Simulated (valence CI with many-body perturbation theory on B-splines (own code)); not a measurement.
# Hyperfine factors and g values of Cm⁶⁺

Calculated by relativistic CI+MBPT: four valence electrons over a frozen Dirac-Fock core [Rn], radial functions for each j: 8 s, 8 p, 9 d, 9 f, 6 g, 3 h, 2 i, with the one-electron correlation potential Σ1, the two-electron term Σ2, the three-electron term Σ3, Breit, model QED; the open f shell's mean field enters the energy denominators; selected CI, second order for the rest, scaled by the run's own slope (own B-spline code, finite nucleus).

Against measured spectra of neutral and singly charged lanthanides and actinides this method errs by a few hundred cm⁻¹ within a configuration and by up to about 5,000 between configurations. No measured spectrum was set against this ion. As an estimate, terms of the open shell hold to a few per cent of their energy, and close levels can change places. Core correlation moves these levels by up to 5000 cm⁻¹, and in measured spectra 5 to 20 % of such shifts remained as error; rates that hang on mixing are uncertain with them. Among the levels kept, up to 370 cm⁻¹ of a level comes from second order outside the variational space, and about a tenth of that is noise between levels of different J, which matters for small intervals. Only levels of the ground parity were solved; by the run's estimate the other parity begins above the list, which can be wrong where configurations are misplaced.

A/g_I is the dipole constant over the nuclear g factor μ/I (μ in nuclear magnetons, uniformly magnetised nucleus), B/Q the quadrupole constant per barn. Both hold the static response of the core; the bare values leave it out. Large factors of s and p1/2 electrons are usually good to 5 to 10 %; those of open d and f shells near neutrality can be off by tens of per cent, and small factors of p3/2, d and f electrons come from cancelling terms and can be off by a factor of two or in sign, in half-filled shells by more. B is blank for J = 1/2, where it vanishes, and for nearly pure S terms. Energies count from the lowest level. Levels with J = 0 are left out.

Levels are named by their leading jj configuration (3d3/2^4 stands for four electrons in 3d with j = 3/2), which in mixed levels can hold well under half, so a name can repeat and another be missing. Letters in brackets count levels of one name in rising energy.

| Level | E (cm⁻¹) | g | A/g_I (MHz) | A/g_I bare | B/Q (MHz/b) | B/Q bare |
| --- | --- | --- | --- | --- | --- | --- |
| (5f5/2^4) J=4 | 0.0 | 0.664 | 1420 | 1370 | -742 | -676 |
| (5f5/2^3 5f7/2) J=5 [a] | 7490 | 0.917 | 1030 | 1060 | -608 | -560 |
| (5f5/2^4) J=2 | 10722 | 0.898 | 1180 | 1300 | 910 | 819 |
| (5f5/2^2 5f7/2^2) J=6 [a] | 13229 | 1.045 | 849 | 943 | -434 | -406 |
| (5f5/2^3 5f7/2) J=1 [a] | 15105 | 0.136 | 2490 | 2450 | 232 | 198 |
| (5f5/2^3 5f7/2) J=4 [a] | 16072 | 1.032 | 943 | 1100 | -1100 | -965 |
| (5f5/2^3 5f7/2) J=7 | 17229 | 1.096 | 793 | 926 | -59.0 | -80.7 |
| (5f5/2^3 5f7/2) J=2 [a] | 18145 | 0.699 | 1430 | 1430 | -592 | -494 |
| (5f5/2^3 5f7/2) J=3 [a] | 18184 | 1.123 | 766 | 918 | -270 | -253 |
| (5f5/2^3 5f7/2) J=2 [b] | 19336 | 1.579 | 28.3 | 310 | -185 | -209 |
| (5f5/2^3 5f7/2) J=3 [b] | 19413 | 0.961 | 981 | 1040 | 543 | 494 |
| (5f5/2^3 5f7/2) J=8 | 20384 | 1.117 | 777 | 928 | 448 | 347 |
| (5f5/2^3 5f7/2) J=5 [b] | 23892 | 1.195 | 627 | 782 | -277 | -309 |
| (5f5/2^2 5f7/2^2) J=6 [b] | 24336 | 0.907 | 1020 | 1040 | 88.2 | 81.7 |
| (5f5/2^2 5f7/2^2) J=4 [a] | 25077 | 1.245 | 513 | 650 | 1310 | 1150 |
| (5f5/2^2 5f7/2^2) J=7 [a] | 26138 | 0.998 | 893 | 951 | 540 | 450 |
| (5f5/2^2 5f7/2^2) J=8 [a] | 28507 | 1.050 | 826 | 912 | 1050 | 871 |
| (5f5/2^2 5f7/2^2) J=4 [b] | 28853 | 1.015 | 905 | 996 | -714 | -616 |
| (5f5/2^2 5f7/2^2) J=2 [a] | 29763 | 1.199 | 553 | 649 | 675 | 603 |
| (5f5/2^2 5f7/2^2) J=3 [a] | 30538 | 0.881 | 1080 | 1080 | -732 | -640 |
| (5f5/2^2 5f7/2^2) J=5 [a] | 30672 | 1.282 | 463 | 620 | 1350 | 1190 |
| (5f5/2^3 5f7/2) J=1 [b] | 31438 | 1.296 | 376 | 490 | 320 | 273 |
| (5f5/2^2 5f7/2^2) J=2 [b] | 32332 | 1.010 | 773 | 743 | -119 | -151 |
| (5f5/2^2 5f7/2^2) J=1 | 32853 | 1.272 | 421 | 535 | 104 | 76.4 |
| (5f5/2^2 5f7/2^2) J=5 [b] | 32987 | 0.977 | 886 | 906 | 272 | 192 |
| (5f5/2^2 5f7/2^2) J=4 [c] | 33202 | 1.220 | 569 | 724 | -907 | -837 |
| (5f5/2^2 5f7/2^2) J=3 [b] | 33881 | 1.284 | 404 | 523 | 74.0 | 51.0 |
| (5f5/2^2 5f7/2^2) J=6 [c] | 34609 | 1.260 | 530 | 709 | 163 | 103 |
| (5f5/2^2 5f7/2^2) J=5 [c] | 34677 | 1.092 | 799 | 929 | -572 | -490 |
| (5f5/2^2 5f7/2^2) J=2 [c] | 36157 | 1.205 | 612 | 774 | 164 | 163 |
| (5f5/2^2 5f7/2^2) J=8 [b] | 36340 | 1.008 | 889 | 961 | 1160 | 1040 |
| (5f5/2^2 5f7/2^2) J=9 | 36614 | 1.046 | 834 | 922 | 2160 | 1860 |
| (5f5/2^2 5f7/2^2) J=2 [d] | 36757 | 0.988 | 986 | 1100 | 216 | 215 |
| (5f5/2^3 5f7/2) J=4 [b] | 36892 | 1.117 | 660 | 725 | 658 | 522 |
| (5f5/2^2 5f7/2^2) J=6 [d] | 37859 | 1.067 | 809 | 910 | 160 | 124 |
| (5f5/2 5f7/2^3) J=7 | 38672 | 0.999 | 855 | 881 | 371 | 328 |
| (5f5/2^2 5f7/2^2) J=7 [b] | 40271 | 1.077 | 804 | 917 | 460 | 406 |
| (5f5/2^2 5f7/2^2) J=3 [c] | 40509 | 1.310 | 402 | 566 | 380 | 349 |

The calculation behind this took 9.4 min of wall time on one thread of Intel Xeon at 2.3 GHz. The host was shared with other jobs.
